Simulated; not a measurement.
A set of 12 reactions (redistribution), with CCSD(T)/CBS values in kJ/mol:

```
                                                                                                                                              reaction     ΔE
                                                                       `NC[SiH](Cl)I` + `C[O][Al]([OH])[OH]` → `CO[SiH](Cl)I` + `N[CH2][Al]([OH])[OH]`   43.0
                                                                                               `C=N[SiH2]F` + `N=C1OB1Br` → `C=N[SiH2]Br` + `N=C1OB1F`   -2.0
                                                                                           `C[SiH](F)CO` + `BC(C)(C)Cl` → `C[SiH](C)CO` + `BC(C)(F)Cl`  189.8
                                                                             `O[SiH](Cl)O[SiH2]Cl` + `[CH3][SbH2]` → `Cl[SiH2][SbH2]` + `CO[SiH](O)Cl`  163.2
                                                                         `[SeH][SiH]1BC1` + `[Cl][In]([Cl])[I]` → `I[SiH]1BC1` + `[Cl][In]([Cl])[SeH]`    5.8
                                                                     `[SiH3][O][GaH2]` + `[CH3][In]([CH3])[OH]` → `[CH3][In]([OH])[GaH2]` + `CO[SiH3]`  108.4
                                                                              `CO[SiH](N)O[SiH3]` + `C=[CH][ZnH]` → `C=C[SiH](N)OC` + `[SiH3][O][ZnH]`   34.9
                                                                                           `[SiH3][O][GaH2]` + `CB(N)F` → `NB(F)[SiH3]` + `C[O][GaH2]`  230.6
`[CH3][W](=[NH])(=[NH])[OH]` + `C[B-]1(Cl)OC(C(F)(F)F)=CC(C(F)(F)F)=[O+]1` → `[CH3][W](=[NH])(=[NH])[Cl]` + `C[B-]1(O)OC(C(F)(F)F)=CC(C(F)(F)F)=[O+]1`  -43.8
                                                                 `CO[Si]([SiH3])(Cl)Cl` + `[NH2][SnH2][Cl]` → `CO[Si](N)([SiH3])Cl` + `[Cl][SnH2][Cl]`  -43.8
                                                                                            `OBO` + `C=[C](F)[AlH][OH]` → `C=C(F)BO` + `[OH][AlH][OH]`  -27.1
                                                                                  `C[SiH2]BS` + `C[SiH2][AlH][OH]` → `B[SiH2]C` + `C[SiH](S)[AlH][OH]`   57.9
```

Isolated molecules relaxed with PBE0-D4/def2-TZVP; ΔE leaves out vibrations. CBS: MP2 limit from def2 TZ/QZ plus the TZ coupled-cluster correction, frozen cores. This one scheme is used for every species. Functionals use def2-TZVPP. B3LYP here is the variant with VWN-RPA as its local correlation; programs differ in this. Elements past krypton have def2 core potentials. For Br, Ga, I, In, Sb, Se, Sn, W outer-core shells are correlated without core-valence functions, which leaves a few kJ/mol of doubt a bond. Scalar relativity is left out up to krypton. One conformer a species, not always the lowest. Close contacts that the SMILES don't draw, and that count in the energies: Cl···B 2.09 Å in `BC(C)(C)Cl`; Cl···B 2.08 Å in `BC(C)(F)Cl`; Al···S 2.63 Å in `C[SiH](S)[AlH][OH]`.

Problem. Give the mean, mean absolute and largest difference (level minus CCSD(T)/CBS, kJ/mol) for: PBE0-D4, B3LYP-D4, ωB97M-V, B2PLYP, PBE, B3LYP, HF/def2-TZVPP, SCS-MP2/def2-TZVPP, CCSD(T)/def2-TZVPP, MP2/def2-QZVPP, SCS-MP2/def2-QZVPP, HF/CBS(def2), MP2/CBS(def2), CCSD/CBS(def2). (An estimate is asked.)

Solution. The program gave:
```
             level  mean  mean absolute  largest
           PBE0-D4  -5.6            7.4    -18.4
          B3LYP-D4  -2.9            5.1    -13.5
           ωB97M-V  -1.8            3.9    -11.9
            B2PLYP  -0.8            2.3     -6.5
               PBE  -8.5           11.5    -30.0
             B3LYP  -3.7            6.0    -15.1
     HF/def2-TZVPP   1.4            7.2     18.7
SCS-MP2/def2-TZVPP   2.5            4.3     -9.4
CCSD(T)/def2-TZVPP   0.7            2.1     -3.9
    MP2/def2-QZVPP   2.8            5.6     13.0
SCS-MP2/def2-QZVPP   2.3            4.3      9.9
      HF/CBS(def2)   1.7            7.4     20.7
     MP2/CBS(def2)   2.4            5.3     13.3
    CCSD/CBS(def2)   0.4            1.4      4.2
```

The largest T1 diagnostic in the set is 0.020, for `[CH3][W](=[NH])(=[NH])[OH]` (customary mark 0.02).

CCSD(T)/CBS is a level of theory with its own doubt, and the functionals carry their triple-zeta basis error, so these figures describe this set and don't rank the functionals.

Wall-clock times of runs on species here (4 to 21 atoms): PBE0-D4/def2-TZVPP single point (47 runs), 0.45 to 21 s each on 2 to 11 threads, plus one NVIDIA H100 GPU for 6 of the runs; B97M-V/def2-TZVPP single point (35 runs), 1.1 to 44 s each on 2 to 11 threads, plus one NVIDIA H100 GPU for 2 of the runs; wB97M-V/def2-TZVPP single point (47 runs), 1.4 to 52 s each on 2 to 11 threads, plus one NVIDIA H100 GPU for 6 of the runs; CCSD(T)/def2-QZVPP single point (3 runs), 6.5 to 23 s each on 2 to 4 threads, plus one NVIDIA H100 GPU for 2 of the runs; PBE0-D4/def2-TZVP relaxation (47 runs), 2.6 to 98 s each on 2 to 11 threads, plus one NVIDIA H100 GPU for 9 of the runs; PBE0-D4/def2-TZVP vibrational analysis (32 runs), 11 s to 4.9 min each on 2 to 4 threads, plus one NVIDIA H100 GPU for one of the runs. They ran on various AMD EPYC, Arm Neoverse and Intel Xeon processors (where recorded). Some hosts and some GPUs were shared with other jobs. The program was a development build.
